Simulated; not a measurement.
The numbers below are computed, except where a source is named.
Question: Species: the polonium ion Po11+. Configuration: [Xe] 4f14 5d(3/2: 3, 5/2: 2). Code: a radial shooting solver on a logarithmic mesh with Libxc functionals. Model: Dirac Kohn-Sham, PBE, spin-unpolarised, spherical densities, finite nucleus; Fermi nuclear charge, rms radius 5.5628 fm.

Spin-orbit splittings of the eigenvalues, e(l+1/2) - e(l-1/2), with zeta = 2 splitting/(2l+1) and mean radii in bohr:

| shell | occ. | splitting (eV) | zeta (eV) | <r> j=l-1/2 | <r> j=l+1/2 |
|---|---|---|---|---|---|
| 2p | 6 | 2456 | 1637 | 0.05291 | 0.06208 |
| 3p | 6 | ? | ? | 0.1587 | 0.1753 |
| 3d | 10 | 116.6 | 46.65 | 0.1521 | 0.1571 |
| 4p | 6 | 137.2 | 91.49 | 0.3700 | 0.4047 |
| 4d | 10 | 25.67 | 10.27 | 0.4070 | 0.4179 |
| 4f | 14 | 6.051 | 1.729 | 0.4228 | 0.4286 |
| 5p | 6 | 29.82 | 19.88 | 0.8308 | 0.9022 |
| 5d | 5 | 4.626 | 1.851 | 1.017 | 1.040 |

Estimate the 3p splitting.

Answer: 552.0 eV (zeta = 368.0 eV).

The run behind this took 0.38 s on one thread (processor not recorded).
